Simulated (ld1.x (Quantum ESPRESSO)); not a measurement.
# Mo PAW: all-electron and pseudo phase curves

Mo, PAW, made with ld1.x (Quantum ESPRESSO) 7.5 (PBE, scalar-relativistic). Core [Ar] 3d10, reference 4s2 4p6 4d4 5s0 5p0 (charge +2). Waves: 4s (bound): rcut 1.40, rcutus 1.55 bohr; 5s (bound, empty): rcut 1.40, rcutus 1.55 bohr; 4p (bound): rcut 1.60, rcutus 1.80 bohr; 5p (bound, empty): rcut 1.60, rcutus 1.80 bohr; 4d (bound): rcut 1.15, rcutus 1.50 bohr; 4d channel at -0.1 Ry: rcut 1.15, rcutus 1.50 bohr. Local part: all-electron potential smoothed inside 1.20 bohr (lloc = -1). Core correction: Bessel-smoothed model core inside 0.70 bohr. Augmentation charge: PSQ, inside the norm-conserving radii.

The phase is arctan(r·u′/u) with u = r·R(r), unwrapped; energies in Ry, scanned from -8 to 5 Ry. A pole is an energy at which the radial function vanishes at the test radius. The pseudo phase is shifted by a multiple of π to meet the all-electron one at the reference energy, and phase errors are pseudo minus all-electron; the curves can meet again beyond the range given. Levels narrower than the energy grid can be missing from the lists of poles.

| channel | radius (bohr) | reference energy (Ry) | poles, all-electron | poles, pseudo | unbroken range about the reference energy with phases within 0.05 rad | phase error 1 Ry above the reference energy (rad) |
| --- | --- | --- | --- | --- | --- | --- |
| s | 1.95 | -1.30 | -5.63 | -5.63, 4.46 | below 3.4 | -0.001 |
| p | 1.95 | -0.93 | -3.41 | -3.41 | the whole range | -0.000 |
| d | 1.95 | -1.53 | 0.17 | 0.17 | the whole range | +0.000 |

The ghost test of this file was not conclusive. Its overlap operator is not positive definite in a basis up to 400 Ry (lowest eigenvalue p -0.01), so the file is unfit for use: the generalised eigenproblem breaks down once the basis is large enough, and its test numbers describe a broken file.

Phases in the s channel:

```
E (Ry)  all-electron  pseudo
 -8.00         1.270   1.269
 -7.76         1.246   1.245
 -7.52         1.213   1.213
 -7.28         1.164   1.164
 -7.04         1.082   1.082
 -6.80         0.914   0.913
 -6.56         0.429   0.427
 -6.32        -0.732  -0.733
 -6.08        -1.300  -1.300
 -5.84        -1.489  -1.489
 -5.60        -1.579  -1.579
 -5.36        -1.633  -1.633
 -5.12        -1.670  -1.670
 -4.88        -1.698  -1.698
 -4.64        -1.721  -1.721
 -4.40        -1.741  -1.741
 -4.16        -1.759  -1.759
 -3.92        -1.776  -1.776
 -3.68        -1.792  -1.792
 -3.44        -1.809  -1.809
 -3.20        -1.825  -1.826
 -2.96        -1.843  -1.843
 -2.72        -1.862  -1.862
 -2.48        -1.882  -1.882
 -2.24        -1.905  -1.905
 -2.00        -1.930  -1.930
 -1.76        -1.959  -1.959
 -1.52        -1.992  -1.992
 -1.28        -2.030  -2.030
 -1.04        -2.077  -2.077
 -0.80        -2.133  -2.134
 -0.56        -2.203  -2.204
 -0.32        -2.292  -2.293
 -0.08        -2.406  -2.409
  0.16        -2.555  -2.560
  0.40        -2.747  -2.757
  0.64        -2.984  -3.002
  0.88        -3.251  -3.276
  1.12        -3.514  -3.546
  1.36        -3.743  -3.777
  1.60        -3.925  -3.961
  1.84        -4.066  -4.102
  2.08        -4.175  -4.210
  2.32        -4.259  -4.295
  2.56        -4.325  -4.362
  2.80        -4.379  -4.418
  3.04        -4.423  -4.465
  3.28        -4.460  -4.506
  3.52        -4.491  -4.543
  3.76        -4.517  -4.579
  4.00        -4.541  -4.616
  4.24        -4.561  -4.659
  4.48        -4.579  -4.719
  4.72        -4.595  -4.843
  4.96        -4.610  -5.463
```

The run behind this took 1 s of wall time on one thread (processor not recorded).
